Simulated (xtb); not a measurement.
xtb input (GFN1-xTB):

```bash
xtb mol.xyz --gfn 1 --opt tight --chrg 0 --uhf 0
```
mol.xyz:
```
11

C     -0.84972708    -0.84703727     0.07635384
C     -1.00145512     0.61530386    -0.25263998
C      0.22649702     0.12658270     0.45818837
N      1.44803905     0.08197280    -0.30345838
H     -0.62496805    -1.51695526    -0.74192684
H     -1.46523650    -1.26651742     0.86044423
H     -1.72098136     1.19832851     0.30590941
H     -0.87624038     0.90478477    -1.28676381
H      0.29173597     0.37157266     1.51705422
H      1.92128146     0.97790048    -0.28980903
H      2.08624664    -0.61201908     0.06788706
```

Output:

```
-----------------------------------------------------------
     |                   =====================                   |
     |                           x T B                           |
     |                   =====================                   |
     |                         S. Grimme                         |
     |          Mulliken Center for Theoretical Chemistry        |
     |                    University of Bonn                     |
      -----------------------------------------------------------

   xtb is free software: you can redistribute it and/or modify it under
   the terms of the GNU Lesser General Public License as published by
   the Free Software Foundation, either version 3 of the License, or
   (at your option) any later version.

   xtb is distributed in the hope that it will be useful,
   but WITHOUT ANY WARRANTY; without even the implied warranty of
   MERCHANTABILITY or FITNESS FOR A PARTICULAR PURPOSE.  See the
   GNU Lesser General Public License for more details.

   Cite this work as:
   * C. Bannwarth, E. Caldeweyher, S. Ehlert, A. Hansen, P. Pracht,
     J. Seibert, S. Spicher, S. Grimme, WIREs Comput. Mol. Sci., 2020, 11,
     e01493. DOI: 10.1002/wcms.1493

   for GFN2-xTB:
   * C. Bannwarth, S. Ehlert and S. Grimme., J. Chem. Theory Comput., 2019,
     15, 1652-1671. DOI: 10.1021/acs.jctc.8b01176
   for GFN1-xTB:
   * S. Grimme, C. Bannwarth, P. Shushkov, J. Chem. Theory Comput., 2017,
     13, 1989-2009. DOI: 10.1021/acs.jctc.7b00118
   for GFN0-xTB:
   * P. Pracht, E. Caldeweyher, S. Ehlert, S. Grimme, ChemRxiv, 2019, preprint.
     DOI: 10.26434/chemrxiv.8326202.v1
   for GFN-FF:
   * S. Spicher and S. Grimme, Angew. Chem. Int. Ed., 2020, 59, 15665-15673.
     DOI: 10.1002/anie.202004239

   for ALPB and GBSA implicit solvation:
   * S. Ehlert, M. Stahn, S. Spicher, S. Grimme, J. Chem. Theory Comput.,
     2021, 17, 4250-4261. DOI: 10.1021/acs.jctc.1c00471

   for ddCOSMO and CPCM-X implicit solvation:
   * M. Stahn, S. Ehlert, S. Grimme, J. Phys. Chem. A,
     2023, XX, XXXX-XXXX. DOI: 10.1021/acs.jpca.3c04382

   for DFT-D4:
   * E. Caldeweyher, C. Bannwarth and S. Grimme, J. Chem. Phys., 2017,
     147, 034112. DOI: 10.1063/1.4993215
   * E. Caldeweyher, S. Ehlert, A. Hansen, H. Neugebauer, S. Spicher,
     C. Bannwarth and S. Grimme, J. Chem. Phys., 2019, 150, 154122.
     DOI: 10.1063/1.5090222
   * E. Caldeweyher, J.-M. Mewes, S. Ehlert and S. Grimme, Phys. Chem. Chem. Phys.
     2020, 22, 8499-8512. DOI: 10.1039/D0CP00502A

   for sTDA-xTB:
   * S. Grimme and C. Bannwarth, J. Chem. Phys., 2016, 145, 054103.
     DOI: 10.1063/1.4959605

   in the mass-spec context:
   * V. Asgeirsson, C. Bauer and S. Grimme, Chem. Sci., 2017, 8, 4879.
[...]
         6        2.0000           -0.5460731             -14.8594
         7        2.0000           -0.5333933             -14.5144
         8        2.0000           -0.5021723             -13.6648
         9        2.0000           -0.4859064             -13.2222
        10        2.0000           -0.4550078             -12.3814
        11        2.0000           -0.4397393             -11.9659
        12        2.0000           -0.4030159             -10.9666 (HOMO)
        13                         -0.1099772              -2.9926 (LUMO)
        14                         -0.1065270              -2.8987
        15                         -0.0943300              -2.5669
        16                         -0.0907768              -2.4702
        17                         -0.0792214              -2.1557
        18                         -0.0588046              -1.6002
        19                         -0.0497240              -1.3531
        20                         -0.0345243              -0.9395
        21                          0.0925924               2.5196
        22                          0.2072990               5.6409
        23                          0.2141871               5.8283
       ...                                ...                  ...
        30                          0.5459384              14.8557
      -------------------------------------------------------------
                  HL-Gap            0.2930386 Eh            7.9740 eV
             Fermi-level           -0.2564965 Eh           -6.9796 eV

  Mulliken/CM5 charges         n(s)   n(p)   n(d)
     1C    -0.07061 -0.17292   1.003  3.067  0.000
     2C    -0.07061 -0.17292   1.003  3.067  0.000
     3C     0.11820  0.10756   0.992  2.889  0.000
     4N    -0.49094 -0.93854   1.455  4.036  0.000
     5H     0.03533  0.09287   0.965  0.000  0.000
     6H     0.02482  0.07960   0.975  0.000  0.000
     7H     0.02482  0.07960   0.975  0.000  0.000
     8H     0.03533  0.09287   0.965  0.000  0.000
     9H     0.00845  0.07238   0.992  0.000  0.000
    10H     0.19261  0.37976   0.807  0.000  0.000
    11H     0.19261  0.37976   0.807  0.000  0.000

Wiberg/Mayer (AO) data.
largest (>0.10) Wiberg bond orders for each atom

 ---------------------------------------------------------------------------
     #   Z sym  total        # sym  WBO       # sym  WBO       # sym  WBO
 ---------------------------------------------------------------------------
     1   6 C    3.950 --     6 H    0.983     2 C    0.982     5 H    0.982
                             3 C    0.977
     2   6 C    3.950 --     7 H    0.983     1 C    0.982     8 H    0.982
                             3 C    0.977
     3   6 C    3.936 --     4 N    0.998     1 C    0.977     2 C    0.977
                             9 H    0.971
     4   7 N    2.956 --     3 C    0.998    10 H    0.953    11 H    0.953
     5   1 H    1.008 --     1 C    0.982
     6   1 H    1.007 --     1 C    0.983
     7   1 H    1.007 --     2 C    0.983
     8   1 H    1.008 --     2 C    0.982
     9   1 H    1.004 --     3 C    0.971
    10   1 H    0.974 --     4 N    0.953
    11   1 H    0.974 --     4 N    0.953
 ---------------------------------------------------------------------------

Topologies differ in total number of bonds
Writing topology from bond orders to xtbtopo.mol

 dipole moment from electron density (au)
     X       Y       Z
   0.3294   0.1782   0.6401  total (Debye):    1.885

           -------------------------------------------------
          |                Geometry Summary                 |
           -------------------------------------------------

      molecular mass/u    :       57.0944962
   center of mass at/Å    :        0.0084451      -0.0017206      -0.0115427
  moments of inertia/u·Å² :        0.3066612E+02   0.7490781E+02   0.8675448E+02
rotational constants/cm⁻¹ :        0.5497152E+00   0.2250451E+00   0.1943143E+00

 * 11 selected distances

     #   Z          #   Z                                           value/Å
     1   6 C        2   6 C                                       1.5000896 (max)
     1   6 C        3   6 C                                       1.4954859
     2   6 C        3   6 C                                       1.4954859
Note: The following floating-point exceptions are signalling: IEEE_DENORMAL
normal termination of xtb
     3   6 C        4   7 N                                       1.4426037
     1   6 C        5   1 H                                       1.0830786
     1   6 C        6   1 H                                       1.0833263
     2   6 C        7   1 H                                       1.0833263
     2   6 C        8   1 H                                       1.0830786
     3   6 C        9   1 H                                       1.0929787
     4   7 N       10   1 H                                       1.0141945 (min)
     4   7 N       11   1 H                                       1.0141945

 * 4 distinct bonds (by element types)

   Z      Z             #   av. dist./Å        max./Å        min./Å
   1 H    6 C           5     1.0851577     1.0929787     1.0830786
   6 C    6 C           3     1.4970205     1.5000896     1.4954859
   1 H    7 N           2     1.0141945     1.0141945     1.0141945
   6 C    7 N           1     1.4426037     1.4426037     1.4426037

optimized geometry written to: xtbopt.xyz

           -------------------------------------------------
          | TOTAL ENERGY              -13.294301407608 Eh   |
          | GRADIENT NORM               0.000054709642 Eh/α |
          | HOMO-LUMO GAP               7.973987119470 eV   |
           -------------------------------------------------

------------------------------------------------------------------------
------------------------------------------------------------------------
 total:
 SCF:
 ANC optimizer:
```
